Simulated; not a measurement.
## Nudged elastic band run: GaH2OS

Input:

```yaml
crystal:
  periodic: [false, false, false]
  atoms:
    - { symbol: O, position_ang: [-0.835788, -0.120429, -0.772214] }
    - { symbol: S, position_ang: [-1.17875, 0.817304, 0.709117] }
    - { symbol: Ga, position_ang: [1.07232, 0.8638, 0.134841] }
    - { symbol: H, position_ang: [-0.929881, -1.05773, -0.543107] }
    - { symbol: H, position_ang: [1.8721, -0.502935, 0.471364] }
magnetization:
  spin_polarized: true
  initial_magnetization: 1
basis:
  gaussian: { orbitals: def2-SVPD }
hamiltonian:
  xc: b3lyp
neb:
  order_check: false
  images: 7
  f_tol: 0.05
  max_iterations: 56
  final_atoms:
    - { symbol: O, position_ang: [-0.61855065, -0.83521208, -0.86224246] }
    - { symbol: S, position_ang: [1.05287604, 1.15899954, 1.3584433] }
    - { symbol: Ga, position_ang: [-0.63010467, 0.84395936, -0.14691482] }
    - { symbol: H, position_ang: [-1.29548855, -1.05647708, -1.51245511] }
    - { symbol: H, position_ang: [1.49126883, -0.11125974, 1.16317009] }
  initial_path:
    images:
      - { positions_ang: [[-0.835788, -0.120429, -0.772214], [-1.17875, 0.817304, 0.709117], [1.07232, 0.8638, 0.134841], [-0.929881, -1.05773, -0.543107], [1.8721, -0.502935, 0.471364]] }
      - { positions_ang: [[-0.75914694, -0.13754382, -0.74812489], [-1.04758075, 0.72347471, 0.77096657], [1.13409028, 0.9112479, 0.04033499], [-0.93667116, -1.05631134, -0.57890967], [1.60930956, -0.44085744, 0.515734]] }
      - { positions_ang: [[-0.68250587, -0.15465863, -0.72403579], [-0.91641151, 0.62964541, 0.83281615], [1.19586057, 0.95869579, -0.05417102], [-0.94346131, -1.05489268, -0.61471233], [1.34651913, -0.37877989, 0.56010399]] }
      - { positions_ang: [[-0.60586481, -0.17177345, -0.69994668], [-0.78524226, 0.53581612, 0.89466572], [1.25763085, 1.00614369, -0.14867703], [-0.95025147, -1.05347402, -0.650515], [1.08372869, -0.31670233, 0.60447399]] }
      - { positions_ang: [[-0.52922375, -0.18888827, -0.67585758], [-0.65407301, 0.44198682, 0.9565153], [1.31940114, 1.05359158, -0.24318304], [-0.95704163, -1.05205536, -0.68631767], [0.82093825, -0.25462477, 0.64884399]] }
      - { positions_ang: [[-0.55155547, -0.35046922, -0.7224538], [-0.22733575, 0.62124, 1.0569973], [0.83202468, 1.00118353, -0.21911598], [-1.04165336, -1.05316079, -0.89285203], [0.9885209, -0.21878352, 0.77742551]] }
      - { positions_ang: [[-0.5738872, -0.51205017, -0.76905002], [0.19940152, 0.80049318, 1.1574793], [0.34464823, 0.94877547, -0.19504893], [-1.12626509, -1.05426622, -1.09938639], [1.15610354, -0.18294226, 0.90600704]] }
      - { positions_ang: [[-0.59621893, -0.67363113, -0.81564624], [0.62613878, 0.97974636, 1.2579613], [-0.14272822, 0.89636742, -0.17098187], [-1.21087682, -1.05537165, -1.30592075], [1.32368619, -0.147101, 1.03458857]] }
      - { positions_ang: [[-0.61855065, -0.83521208, -0.86224246], [1.05287604, 1.15899954, 1.3584433], [-0.63010467, 0.84395936, -0.14691482], [-1.29548855, -1.05647708, -1.51245511], [1.49126883, -0.11125974, 1.16317009]] }
```

Launched with:

```bash
$ dft run input.yaml --threads 2 --pin off --max-ram 3072MiB --backend cpu --events-out ev --progress --plain --runs-dir out
```

Output, in part (warnings, iteration lines, the closing report on the highest movable image, with atoms numbered from 0):

```
NEB end point (image 0): max|allowed force component| = 1.879e-2 eV/Å (the criterion of neb.relax_end_points is 1.000e-2)
NEB end point (image 8): max|allowed force component| = 7.673e-3 eV/Å (the criterion of neb.relax_end_points is 1.000e-2)
NEB iter   1: max|band force component| = 8.608e1 eV/Å  barrier→ = 19.6831 eV  barrier← = 22.0777 eV  Δτ_max = 0.1973 Å  (338 SCF iters)
NEB iter   2: max|band force component| = 4.355e1 eV/Å  barrier→ = 8.1995 eV  barrier← = 10.5940 eV  Δτ_max = 0.2000 Å  (282 SCF iters)
NEB iter   3: max|band force component| = 2.194e1 eV/Å  barrier→ = 2.7485 eV  barrier← = 5.1430 eV  Δτ_max = 0.2000 Å  (282 SCF iters)
NEB iter   4: max|band force component| = 1.058e1 eV/Å  barrier→ = 0.6028 eV  barrier← = 2.9974 eV  Δτ_max = 0.2000 Å  (281 SCF iters)
NEB iter   5: max|band force component| = 4.209e0 eV/Å  barrier→ = 0.5704 eV  barrier← = 2.9650 eV  Δτ_max = 0.2000 Å  (272 SCF iters)
NEB iter   6: max|band force component| = 1.574e0 eV/Å  barrier→ = 0.5993 eV  barrier← = 2.9939 eV  Δτ_max = 0.1920 Å  (283 SCF iters)
NEB iter   7: max|band force component| = 1.028e0 eV/Å  barrier→ = 0.5643 eV  barrier← = 2.9589 eV  Δτ_max = 0.1803 Å  (285 SCF iters)
NEB iter   8: max|band force component| = 2.968e0 eV/Å  barrier→ = 0.5662 eV  barrier← = 2.9608 eV  Δτ_max = 0.1011 Å  (285 SCF iters)
NEB iter   9: max|band force component| = 2.474e0 eV/Å  barrier→ = 0.5609 eV  barrier← = 2.9555 eV  Δτ_max = 0.2000 Å  (268 SCF iters)
NEB iter  10: max|band force component| = 5.530e-1 eV/Å  barrier→ = 0.5592 eV  barrier← = 2.9538 eV  Δτ_max = 0.0688 Å  (266 SCF iters)
NEB iter  11: max|band force component| = 2.877e-1 eV/Å  barrier→ = 0.5596 eV  barrier← = 2.9542 eV  CI = image 2  Δτ_max = 0.0331 Å  (260 SCF iters)
NEB iter  12: max|band force component| = 1.568e-1 eV/Å  barrier→ = 0.5591 eV  barrier← = 2.9537 eV  CI = image 2  Δτ_max = 0.0169 Å  (255 SCF iters)
NEB iter  13: max|band force component| = 5.875e-2 eV/Å  barrier→ = 0.5590 eV  barrier← = 2.9536 eV  CI = image 2  Δτ_max = 0.0296 Å  (241 SCF iters)
NEB iter  14: max|band force component| = 1.603e-2 eV/Å  barrier→ = 0.5589 eV  barrier← = 2.9535 eV  CI = image 2  Δτ_max = 0.0000 Å  (506 SCF iters)
Total energy: -65281.50325594 eV, -2399.0509952637 hartree
Atom 0 at    -0.774896    -0.039097    -0.672927 Å, force     0.003434     0.015527     0.007914 eV/Å
Atom 1 at    -0.789018     0.323693     1.039275 Å, force    -0.003965     0.000654    -0.000057 eV/Å
Atom 2 at     1.376798     0.908958    -0.483183 Å, force     0.001412     0.001103    -0.004665 eV/Å
Atom 3 at    -0.894895    -0.994520    -0.769507 Å, force    -0.002091    -0.015901    -0.005833 eV/Å
Atom 4 at     1.082012    -0.199024     0.886343 Å, force     0.001211    -0.001383     0.002641 eV/Å
Dipole moment:     0.218752    -0.212264    -0.210110 e Å
```

The forces met the threshold. Neighbouring images differ by up to 1.5 eV, so the band resolves the path poorly. A vibrational analysis at the climbing image gives one clearly imaginary mode, 85i cm⁻¹: a first-order saddle point.

Final band (atoms are numbered from 1 in the order of the input):

```tsv
image	path coordinate (Å)	energy (eV)	O1–S2 (Å)	Ga3–H5 (Å)	S2–H5 (Å)
0	0.00	0.00	1.79	1.62	3.33
1	0.71	0.39	1.79	1.62	2.68
2	1.43	0.56	1.75	1.79	1.95
3	2.14	-0.90	2.30	2.19	1.39
4	2.86	-1.37	2.58	2.94	1.36
5	3.58	-1.98	3.19	2.68	1.36
6	4.30	-2.27	3.56	2.71	1.36
7	5.01	-2.28	3.45	2.67	1.36
8	5.73	-2.39	3.42	2.67	1.36
```

Run time: 7.2 min on 2 threads of Arm Neoverse V1 (shared host), peak memory 0.32 GiB.
